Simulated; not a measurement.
The gradient vanishes at this geometry of H8O2Si3, reached from a start meant as H8O2Si3.

```xyz
13

O     -0.2213    -1.5698     1.1470
Si     0.0319    -0.4490    -0.5965
O      0.2252    -1.7100    -1.4678
Si     1.9382     0.8157     0.0659
Si    -2.0332     0.7119    -0.5573
H     -0.1124    -2.3832     0.6102
H      0.4911    -1.5547     1.8033
H      2.7564    -0.0070     1.0010
H      1.5713     2.0696     0.7743
H      2.7666     1.1555    -1.1149
H     -2.0740     1.6639    -1.6961
H     -2.1711     1.4918     0.7007
H     -3.1688    -0.2345    -0.6698
```
Charge 0, spin multiplicity 1.

Problem. Is this stationary point a minimum or a saddle point for B3LYP (VWN5)/def2-TZVP, restricted as run? Give the evidence from the Hessian.

Solution. Minimum. Modes (cm⁻¹): 40, 76, 98, 110, 127, 185 (the lowest ones). Another start of this set ends 47.2 kcal/mol lower at this level (the intended structure, SMILES O[Si](O)([SiH3])[SiH3]; Cs).
